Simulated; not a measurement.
Consider the formal exchange of groups at a C–As bond: `O[SiH2]C[AsH2]` + `O[SiH2]F` → `O[SiH2]C[SiH](O)F` + `[AsH3]`.

Isolated molecules relaxed with PBE0-D4/def2-TZVP; ΔE leaves out vibrations. CCSD(T)/CBS adds triple-zeta CCSD(T) − MP2 to the extrapolated MP2 energy (def2 sets, frozen cores). DFT in def2-TZVPP. B3LYP here is the variant with VWN-RPA as its local correlation; programs differ in this. For As outer-core shells are correlated without core-valence functions, which leaves a few kJ/mol of doubt a bond. Scalar relativity is left out up to krypton. Each species was taken in one conformer, which may not be the lowest.

`O[SiH2]C[AsH2]`:

Z-matrix (Å, degrees):
```
Si
C 1 1.861
O 1 1.652 2 114.1
H 1 1.491 2 107.7 3 -122.9
H 1 1.482 2 109.2 3 117.4
As 2 1.981 1 111.8 3 -176.1
H 2 1.093 1 111.7 3 -56.4
H 2 1.093 1 112.2 3 64.2
H 3 0.957 1 117.9 2 -74.9
H 6 1.526 2 95.8 1 47.8
H 6 1.527 2 95.9 1 -44.3
```

`O[SiH2]F`:

```xyz
6

O     0.887    0.610   -0.678
Si   -0.310   -0.001    0.243
F     0.276   -0.955    1.381
H     1.346    0.033   -1.290
H    -0.960    1.150    0.896
H    -1.239   -0.837   -0.552
```

`O[SiH2]C[SiH](O)F`:

```xyz
13

O     1.541    0.950    0.496
Si    0.781   -0.345    1.218
C    -0.924   -0.384    0.482
Si   -0.967   -0.087   -1.355
O    -0.227    1.310   -1.735
F    -0.227   -1.334   -2.035
H     2.447    1.136    0.745
H     0.752   -0.147    2.693
H     1.525   -1.600    0.932
H    -1.536    0.386    0.965
H    -1.381   -1.354    0.705
H    -2.328   -0.040   -1.926
H     0.542    1.508   -1.184
```

`[AsH3]`:

Cartesian coordinates in Å:
```
As 0.078 -0.295 0.557
H -1.137 0.553 0.211
H 1.034 0.757 0.014
H 0.024 -1.014 -0.783
```

```tsv
level	ΔE (kcal/mol)	difference from CCSD(T)/CBS
PBE-D4	-14.5	-0.9
B3LYP-D4	-14.6	-1.0
ωB97X-V	-14.8	-1.2
ωB97M-V	-15.3	-1.7
B2PLYP	-13.3	0.3
r2SCAN	-15.4	-1.8
B3LYP	-13.5	0.1
MP2/def2-TZVPP	-12.5	1.1
SCS-MP2/def2-TZVPP	-11.8	1.8
CCSD/def2-TZVPP	-13.4	0.2
CCSD(T)/def2-TZVPP	-13.4	0.2
HF/def2-QZVPP	-12.6	1.0
MP2/def2-QZVPP	-12.5	1.1
SCS-MP2/def2-QZVPP	-11.9	1.7
MP2/CBS(def2)	-12.7	0.9
CCSD/CBS(def2)	-13.6	0.0
CCSD(T)/CBS	-13.6	0
```

Largest T1 diagnostic among the species: 0.011.

The D4 term adds −1.1 kcal/mol with B3LYP and −0.7 kcal/mol with PBE0; it sums over pairs of atoms, weighted by their polarisabilities, and B3LYP, whose exchange is more repulsive, gets the larger term.

CCSD(T)/CBS has its own doubt, a few kJ/mol and more with outer-core shells, so smaller differences from it don't rank the levels.

Wall times of runs on species here (4 to 13 atoms): PBE-D4/def2-TZVPP single point (4 runs), 0.35 to 4.5 s each on 2 to 4 threads, plus one NVIDIA H100 GPU for one of the runs; B3LYP-D4/def2-TZVPP single point (4 runs), 0.45 to 4.7 s each on 2 to 4 threads, plus one NVIDIA H100 GPU for one of the runs; wB97X-V/def2-TZVPP single point (4 runs), 0.8 to 8 s each on 2 to 4 threads, plus one NVIDIA H100 GPU for one of the runs; MP2/def2-QZVPP single point (3 runs), 6 to 23 s each on 2 to 4 threads, plus one NVIDIA H100 GPU for one of the runs; PBE0-D4/def2-TZVP vibrational analysis (2 runs), 4.7 to 38 s each on 2 threads; CCSD(T)/def2-QZVPP single point, 2.5 min on 2 threads. They ran on AMD EPYC 7R13 or Arm Neoverse V2 (where recorded). Some hosts and some GPUs were shared with other jobs. The program was a development build.
